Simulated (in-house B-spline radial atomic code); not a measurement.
**Removing one electron from the oganesson ion Og⁸⁶⁺**

Closed shell [Ar] 3d10 4s2 (4p1/2)2. Computed with an all-electron radial atomic-structure program (B-spline basis): Koopmans values of Dirac-Hartree-Fock plus a diagonal self-energy, in second order or with its direct term screened (direct RPA, with the hole-particle interaction, or full time-dependent Hartree-Fock), linearised in energy; no-pair Dirac-Coulomb Hamiltonian, finite nucleus. Shifts add to the Koopmans value (the ΔSCF shift is orbital relaxation alone); the final value takes TDHF screening with Breit and QED.

The shells are closed in jj coupling only; the real ground state mixes other jj configurations.

The configuration is carried over from the isoelectronic series.

Command:
```bash
python run_mb.py task.json out
```
Settings (nuclear radius in fm, box in bohr, cutoff in hartree; a minus after a letter marks j = l - 1/2):
```
basis_form          2
Z                   118
core_configuration  [Ar] 3d10 4s2 4p-2
rms_radius          6.13519
mass_number         295
speed_of_light      137.036
box_radius          1.748
lmax                7
intervals           54
virtual_cutoff      55696.0
```

Cost of the run: 23 s on 1 thread of Arm Neoverse V1, with other jobs on the host.

Energies in eV:

```json
{"subshell": "4p1/2", "Koopmans": "9032.51", "ΔSCF shift": "-0.795", "second order": "?", "direct RPA": "?", "hole-particle": "?", "TDHF": "?", "Breit + QED": "?", "final": "?"}
{"subshell": "4s1/2", "Koopmans": "9253.59", "ΔSCF shift": "-0.706", "second order": "1.020", "direct RPA": "1.065", "hole-particle": "1.026", "TDHF": "1.035", "Breit + QED": "-25.074", "final": "9229.55"}
```

Question: What does the self-energy do to 4p1/2?

Answer: It shifts the removal energy by 1.389 eV in second order, 1.383 with direct RPA, 1.382 with the hole-particle term and 1.395 with TDHF screening (quasi-particle weight 0.999); Breit and QED add -26.834 eV. The final value is 9007.07 eV.
